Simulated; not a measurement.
Reaction: KCl (SMILES [K][Cl]) → KCl+ (parent SMILES [K][Cl], doublet) + e-
Each species at its own B3LYP-D3(BJ)/def2-TZVP minimum.

Property: adiabatic ionisation energy (electronic), in eV. UHF or UKS for unpaired electrons; spin-orbit terms are left out. Correlated methods leave the cores frozen (noble-gas shells, and filled d and f shells in the p block). This freezes potassium's 3s and 3p shells, so their correlation with chlorine's electrons is missing, which may shift the correlated values by as much as the functionals differ from them. No relativity. CBS(X,Y): correlation extrapolated as X^-3, Hartree-Fock from the larger set. A bracket is a step between two methods taken in the basis named. Double hybrids freeze cores in their MP2 part. The spin of ClK+ (parent SMILES [Cl][K], doublet) was assumed, and the state is the lowest solution found for it.

CCSD(T)/CBS(def2-TZVPP,def2-QZVPP) + [CCSDT(Q) - CCSD(T)]/def2-QZVPP + [CCSDTQ - CCSDT(Q)]/def2-SVP gives 8.39 eV.

### Question
What does PBE/def2-TZVPD give here, and how do the other levels compare?

### Answer
PBE gives 8.50 eV, 0.11 eV above it. Differences of the others: r2SCAN/def2-TZVPD 0.06; B3LYP/def2-TZVPD 0.10; PBE0/def2-TZVPD 0.03; wB97M-V/def2-TZVPD 0.07; B2PLYP/def2-TZVPD -0.06; CCSD(T)/CBS(def2-TZVPP,def2-QZVPP) 0.00 eV.
